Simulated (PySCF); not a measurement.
Someone meant to run DF-HF/def2-SV(P) in PySCF on I₄Ta (SMILES [I][Ta+]([I])([I])[I]), charge +1, singlet, at a GFN2-xTB geometry (such geometries of metal compounds can be far from the true shape) (the multiplicity is a formal guess) (core potentials on I, Ta).

Input for PySCF:
```python
from pyscf import gto, scf

mol = gto.Mole()
mol.atom = '''
Ta
I  1 2.664494
I  1 2.664494 2 109.471221
I  1 2.664494 3 109.471221 2 -120.000000
I  1 2.664494 3 109.471221 4 -120.000000
'''
mol.basis = 'def2-sv(p)'
mol.ecp = {'I': 'def2-sv(p)', 'Ta': 'def2-sv(p)'}
mol.verbose = 4
mol.build()

mf = scf.RHF(mol)
mf = mf.density_fit(auxbasis='def2-universal-jkfit')
mf.kernel()
```

It wrote (shortened):

```
Traceback (most recent call last):
  File "input.py", line 14, in <module>
  File "site-packages/pyscf/gto/mole.py", line 2604, in build
  File "site-packages/pyscf/gto/mole.py", line 2392, in nelec
RuntimeError: Electron number 113 and spin 0 are not consistent
Note mol.spin = 2S = Nalpha - Nbeta, not 2S+1
```

**Question.** What went wrong, and how is it mended?

**Answer.** The charge was left out. The program stops before any SCF cycle: `RuntimeError: Electron number 113 and spin 0 are not consistent`. Mend: charge=1.
```diff
 mol.ecp = {'I': 'def2-sv(p)', 'Ta': 'def2-sv(p)'}
+mol.charge = 1
 mol.build()
```
The mended run converges to -1242.89290 Eh.
